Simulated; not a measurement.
The numbers below are computed, except where a source is named.
All-electron atom: Ts in [Rn] 5f14 6d10 7s1.5 7p5 6f0.5 (fractional occupations, a model configuration).

Level of theory: Dirac Kohn-Sham, PBEsol, spin-unpolarised, spherical densities, finite nucleus; open shells are shared between the two j in proportion to 2j + 1; Fermi nuclear charge, rms radius 6.13 fm (estimated from 0.836 A^(1/3) + 0.57 fm) (a radial shooting solver on a logarithmic mesh with Libxc functionals).

Energy parts (eV):
| part | energy |
|---|---|
| total | -1456190.75 |
| kinetic | 2197544.61 |
| electron-nucleus | -4141855.19 |
| Hartree | 508763.27 |
| exchange-correlation | -20643.44 |

Orbitals (lengths in bohr, moments of r in powers of bohr; <r^-3> diverges for s and p1/2; r(max) is where P^2 peaks):
orbital      occ.  eigenvalue (eV)      <r^-3>    r(max)    <1/r>
1s1/2           2        -216138.8           -  0.004637    209.4
2s1/2           2        -44931.37           -   0.03165    57.19
2p1/2           2        -44026.85           -   0.01978    58.84
2p3/2           4        -30008.19       88060   0.03280    30.32
3s1/2           2        -12178.11           -   0.09201    19.71
3p1/2           2        -11685.70           -   0.08295    20.00
3p3/2           4        -8269.383       24480    0.1080    12.43
3d3/2           4        -7448.721        4450   0.08127    12.33
3d5/2           6        -6901.066        2836   0.08721    11.32
4s1/2           2        -3569.314           -    0.2043    8.307
4p1/2           2        -3316.486           -    0.1979    8.304
4p3/2           4        -2328.423        7331    0.2433    5.744
4d3/2           4        -1925.039        1316    0.2292    5.578
4d5/2           6        -1774.045       805.0    0.2405    5.217
4f5/2           6        -1246.542       222.2    0.1952    5.010
4f7/2           8        -1201.465       199.2    0.1999    4.877
5s1/2           2        -979.1414           -    0.4047    3.843
5p1/2           2        -861.5616           -    0.4061    3.764
5p3/2           4        -568.8710        2168    0.4897    2.774
5d3/2           4        -395.0758       357.3    0.5023    2.578
5d5/2           6        -355.1281       213.9    0.5247    2.428
6s1/2           2        -207.6596           -    0.7867    1.751
6p1/2           2        -162.0192           -    0.8166    1.650
5f5/2           6        -147.0230       46.55    0.5516    2.092
5f7/2           8        -137.8704       41.07    0.5632    2.037
6p3/2           4         -93.5338       479.4     1.003    1.231
6d3/2           4         -38.5322       58.27     1.148    1.003
6d5/2           6         -32.2218       33.12     1.212   0.9342
7s1/2         1.5         -28.0205           -     1.679   0.7050
7p1/2     1.66667         -16.3633           -     1.877   0.6026
7p3/2     3.33333          -7.9742       50.34     2.506   0.4247
6f5/2    0.214286          -0.2776  0.00008846     27.19  0.03950
6f7/2    0.285714          -0.2776  0.00008731     27.19  0.03950

The highest occupied level is 6f7/2 at -0.278 eV. The density falls to 0.001 e/bohr^3 at r = 4.72 bohr. The electron density at the nucleus is 5.542e+07 e/bohr^3. Summed over all electrons, <r^2> = 483.8 bohr^2, which gives a Langevin (diamagnetic) susceptibility term of -383 x 10^-6 cm^3/mol.

The run behind this took 0.51 s of wall time on one thread of Arm Neoverse V2. The host was shared with other jobs, which can slow a run.
